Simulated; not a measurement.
Input:

Input:
```yaml
crystal:
  periodic: [false, false, false]
  atoms:
    - {symbol: C, position_ang: [-1.62270194, 0.20237424, -0.19037006]}
    - {symbol: C, position_ang: [-0.47317912, 0.29122230, 0.44917953]}
    - {symbol: C, position_ang: [0.72187289, -0.56841330, 0.14291407]}
    - {symbol: C, position_ang: [1.82993700, 0.25610130, -0.27539724]}
    - {symbol: N, position_ang: [2.69581153, 0.92468525, -0.60554388]}
    - {symbol: H, position_ang: [-2.45790515, 0.83423056, 0.05728057]}
    - {symbol: H, position_ang: [-1.78160620, -0.50850946, -0.98518238]}
    - {symbol: H, position_ang: [-0.32944976, 1.01462631, 1.24045081]}
    - {symbol: H, position_ang: [0.49368168, -1.28123504, -0.65412433]}
    - {symbol: H, position_ang: [1.03027422, -1.12061243, 1.03744504]}
basis:
  gaussian:
    orbitals: def2-TZVP
hamiltonian:
  xc: b3lyp
  dispersion: d3bj
relax: {f_tol: 0.002, max_steps: 150}
```

Which total energy does the run end on?

-210.24048 Eh (B3LYP-D3(BJ)/def2-TZVP). The basis has 185 functions. The run takes very roughly 90 core-seconds.
